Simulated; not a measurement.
Reactions of CH6BIOSi (`OB([SiH3])CI`).

Gas-phase electronic energies from the program, PBE0-D4/def2-TZVP geometries. CCSD(T)/CBS is the MP2 limit (def2-TZVPP, def2-QZVPP) plus CCSD(T) − MP2 in def2-TZVPP, frozen cores. This one scheme is used for every species, atoms too. DFT in def2-TZVPP. No spin–orbit coupling; open shells (•) take unrestricted orbitals. Spin–orbit coupling would lower the free atoms: a little for B, C, O, Si; strongly for I. def2 core potentials past Kr. Bonds to I are less sure, by a few kJ/mol each and by 10 to 20 or more in all where they break to atoms, as the def2 sets lack core-valence functions. Each species was taken in one conformer, which may not be the lowest.

```json
{"reaction": "`OB([SiH3])CI` + H₂ → `CB(O)[SiH3]` + HI", "PBE0-D4 (eV)": "-0.61", "MP2/CBS(def2) (eV)": "-0.41", "PBE-D4 (eV)": "-0.54"}
{"reaction": "`OB([SiH3])CI` + H–F → `OB([SiH3])CF` + HI", "PBE0-D4 (eV)": "0.64", "MP2/CBS(def2) (eV)": "0.97", "PBE-D4 (eV)": "0.64"}
{"reaction": "`OB([SiH3])CI` + `N[SiH3]` → `OB([SiH3])N[SiH3]` + `CI`", "PBE0-D4 (eV)": "-1.04", "MP2/CBS(def2) (eV)": "-1.01", "PBE-D4 (eV)": "-1.02"}
{"reaction": "`OB([SiH3])CI` + H₂O → `OB(O)CI` + SiH₄", "PBE0-D4 (eV)": "-1.37", "MP2/CBS(def2) (eV)": "-1.41", "PBE-D4 (eV)": "-1.30"}
{"reaction": "`OB([SiH3])CI` → `CB[SiH](O)I`", "PBE0-D4 (eV)": "-0.88", "MP2/CBS(def2) (eV)": "-0.94", "PBE-D4 (eV)": "-0.81"}
{"reaction": "`OB([SiH3])CI` + H₂ → `CI` + `OB[SiH3]`", "PBE0-D4 (eV)": "0.02", "MP2/CBS(def2) (eV)": "0.12", "PBE-D4 (eV)": "0.08"}
{"reaction": "`OB([SiH3])CI` → B• + C• + 6 H• + I• + O• + Si•", "PBE0-D4 (eV)": "39.26", "MP2/CBS(def2) (eV)": "39.93", "PBE-D4 (eV)": "39.85"}
{"reaction": "`OB([SiH3])CI` + H₂O → `OB(O)[SiH3]` + `CI`", "PBE0-D4 (eV)": "-1.07", "MP2/CBS(def2) (eV)": "-1.00", "PBE-D4 (eV)": "-1.05"}
{"reaction": "`OB([SiH3])CI` + `FC(F)F` → `FC(F)(F)CI` + `OB[SiH3]`", "PBE0-D4 (eV)": "0.57", "MP2/CBS(def2) (eV)": "0.60", "PBE-D4 (eV)": "0.58"}
{"reaction": "`OB([SiH3])CI` → `CB(O)[SiH2]I`", "PBE0-D4 (eV)": "-1.36", "MP2/CBS(def2) (eV)": "-1.34", "PBE-D4 (eV)": "-1.30"}
```

Q: Give the CCSD(T)/CBS values in the same order. (Estimate.)

A: The calculation gave: -0.52, 0.79, -1.03, -1.40, -0.85, 0.03, 39.32, -1.05, 0.53, -1.29 eV.

Largest T1 diagnostic: 0.014, for `OB[SiH3]`.

Wall-clock times of runs on species here (2 to 13 atoms): PBE-D4/def2-TZVPP single point (18 runs), 0.1 to 3.7 s each; PBE0-D4/def2-TZVPP single point (18 runs), 0.05 to 3.8 s each; CCSD(T)/def2-QZVPP single point (8 runs), 0.15 to 63 s each; PBE0-D4/def2-TZVP relaxation (18 runs), 0.15 s to 1.8 min each; MP2/def2-QZVPP single point (10 runs), 11 to 36 s each; CCSD(T)/def2-TZVPP single point (18 runs), 0.1 s to 5.7 min each. They ran on 2 to 4 threads of various AMD EPYC, Arm Neoverse and Intel Xeon processors (where recorded). Some hosts were shared, so the times are rough. The program was a development build.
